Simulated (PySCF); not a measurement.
Method: PBE-D3(BJ)/def2-TZVP // PBE0-D4/def2-SVP (PySCF 2.14.0). All species are isolated molecules in the gas phase. One relaxed conformer stands for a flexible species; it need not be the lowest. 

Reference species (SMILES): `CN(C)BN(C)C` (C–N–B–N torsion -16°, N–B–N–C torsion -16°) (neutral, multiplicity 1).

```
Quantity                 Result
----------------------  -------
HOMO–LUMO gap           4.91 eV
S1 oscillator strength    0.005
```

Changed species: `CN(C)B` (H–B–N–C torsion 0°) (2 of 3 N(CH3)2 replaced by H; the reference has 1 of 3 N(CH3)2 replaced by H).

Question: Predict the effect on the HOMO–LUMO gap and S1 oscillator strength.

Answer: the HOMO–LUMO gap goes up by 0.51 eV, to 5.42 eV; the S1 oscillator strength hardly moves.
